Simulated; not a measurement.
The numbers below are computed, except where a source is named.
These are the eigenvalues of the occupied orbitals of an atom or ion with whole-number occupations (eV). Code: a radial shooting solver on a logarithmic mesh with Libxc functionals. Model: scalar-relativistic Kohn-Sham, exchange-only LDA, spin-polarised, spherical densities, point nucleus.

1s up: -126880.5
1s down: -126880.3
2s up: -27518.80
2s down: -27513.33
2p up: -23466.69
2p down: -23461.85
3s up: -10033.29
3s down: -10026.60
3p up: -8895.949
3p down: -8889.513
3d up: -8010.067
3d down: -8002.270

Which element is it, and in what charge state? The configuration may be excited. Open shells, if any, are filled with parallel spins first.

Answer. Z = 94, plutonium, charge +67: Pu67+ in [Ar] 3d9. The list shows which subshells hold electrons but not how many an open one holds; the 1s level, -4662.8 hartree, gives Z - s = 96.6 by -(Z - s)^2/2, which with screening and relativity narrows Z to a few neighbours, and the depths of the outer levels then fix element, charge and occupations together.

Time and hardware: the calculation behind this took 0.14 s on one thread (processor not recorded).
